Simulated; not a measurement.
Values are calculated unless marked as measured or tabulated.
Hs XXI, configuration [Xe] 4f14 5d10 5f(5/2: 6, 7/2: 2) 6s1 6p(1/2: 1, 3/2: 0) (not the ground configuration).

Code: a radial shooting solver on a logarithmic mesh with Libxc functionals. Model: Dirac Kohn-Sham, BLYP, spin-unpolarised, spherical densities, finite nucleus; Fermi nuclear charge, rms radius 5.97 fm (estimated from 0.836 A^(1/3) + 0.57 fm).

Energy parts (hartree):
part                        energy
total                  -42723.3061
kinetic                 58707.0614
electron-nucleus      -114746.2653
Hartree                 13951.9897
exchange-correlation     -636.0920

Orbitals (lengths in bohr, moments of r in powers of bohr; <r^-3> diverges for s and p1/2):
1s1/2: occ. 2; eigenvalue (hartree) -6392.060; <r^4> 7.872e-08; <1/r> 169.8; <r> 0.01052
2s1/2: occ. 2; eigenvalue (hartree) -1288.997; <r^4> 9.691e-06; <1/r> 44.91; <r> 0.04319
2p1/2: occ. 2; eigenvalue (hartree) -1254.188; <r^4> 5.155e-06; <1/r> 45.30; <r> 0.03386
2p3/2: occ. 4; eigenvalue (hartree) -929.5422; <r^4> 0.00001385; <1/r> 27.52; <r^-3> 64370; <r> 0.04654
3s1/2: occ. 2; eigenvalue (hartree) -353.6386; <r^4> 0.0003468; <1/r> 15.89; <r> 0.1139
3p1/2: occ. 2; eigenvalue (hartree) -336.8027; <r^4> 0.0002822; <1/r> 15.89; <r> 0.1056
3p3/2: occ. 4; eigenvalue (hartree) -258.9555; <r^4> 0.0005753; <1/r> 11.16; <r^-3> 17190; <r> 0.1282
3d3/2: occ. 4; eigenvalue (hartree) -232.5207; <r^4> 0.0003490; <1/r> 11.06; <r^-3> 3106; <r> 0.1095
3d5/2: occ. 6; eigenvalue (hartree) -218.6106; <r^4> 0.0004201; <1/r> 10.30; <r^-3> 2134; <r> 0.1157
4s1/2: occ. 2; eigenvalue (hartree) -110.3131; <r^4> 0.006549; <1/r> 6.793; <r> 0.2444
4p1/2: occ. 2; eigenvalue (hartree) -102.1885; <r^4> 0.006359; <1/r> 6.709; <r> 0.2402
4p3/2: occ. 4; eigenvalue (hartree) -80.27931; <r^4> 0.01176; <1/r> 5.096; <r^-3> 4964; <r> 0.2817
4d3/2: occ. 4; eigenvalue (hartree) -67.57699; <r^4> 0.01128; <1/r> 4.929; <r^-3> 872.2; <r> 0.2735
4d5/2: occ. 6; eigenvalue (hartree) -63.89629; <r^4> 0.01313; <1/r> 4.659; <r^-3> 578.8; <r> 0.2848
4f5/2: occ. 6; eigenvalue (hartree) -47.21218; <r^4> 0.01104; <1/r> 4.442; <r^-3> 155.7; <r> 0.2644
4f7/2: occ. 8; eigenvalue (hartree) -46.14269; <r^4> 0.01184; <1/r> 4.341; <r^-3> 142.1; <r> 0.2697
5s1/2: occ. 2; eigenvalue (hartree) -39.10550; <r^4> 0.09454; <1/r> 3.155; <r> 0.4836
5p1/2: occ. 2; eigenvalue (hartree) -35.52986; <r^4> 0.1036; <1/r> 3.056; <r> 0.4922
5p3/2: occ. 4; eigenvalue (hartree) -29.24685; <r^4> 0.1839; <1/r> 2.446; <r^-3> 1433; <r> 0.5698
5d3/2: occ. 4; eigenvalue (hartree) -23.94363; <r^4> 0.2352; <1/r> 2.263; <r^-3> 230.6; <r> 0.5995
5d5/2: occ. 6; eigenvalue (hartree) -22.98706; <r^4> 0.2700; <1/r> 2.160; <r^-3> 151.7; <r> 0.6213
5f5/2: occ. 6; eigenvalue (hartree) -16.62595; <r^4> 0.4394; <1/r> 1.871; <r^-3> 32.96; <r> 0.6882
5f7/2: occ. 2; eigenvalue (hartree) -16.40428; <r^4> 0.4653; <1/r> 1.836; <r^-3> 29.96; <r> 0.6988
6s1/2: occ. 1; eigenvalue (hartree) -17.76295; <r^4> 1.122; <1/r> 1.570; <r> 0.9088
6p1/2: occ. 1; eigenvalue (hartree) -16.30540; <r^4> 1.325; <1/r> 1.498; <r> 0.9453
6p3/2: occ. 0; eigenvalue (hartree) -14.37553; <r^4> 2.135; <1/r> 1.270; <r^-3> 454.8; <r> 1.068

The highest occupied level is 6p1/2 at -443.69 eV. The density falls to 0.001 e/bohr^3 at r = 1.87 bohr. Summed over all electrons, <r^2> = 16.01 bohr^2, which gives a Langevin (diamagnetic) susceptibility term of -12.7 x 10^-6 cm^3/mol. The electron density at the nucleus is 2.46e+07 e/bohr^3.

The run behind this took 0.25 s on one thread (processor not recorded).
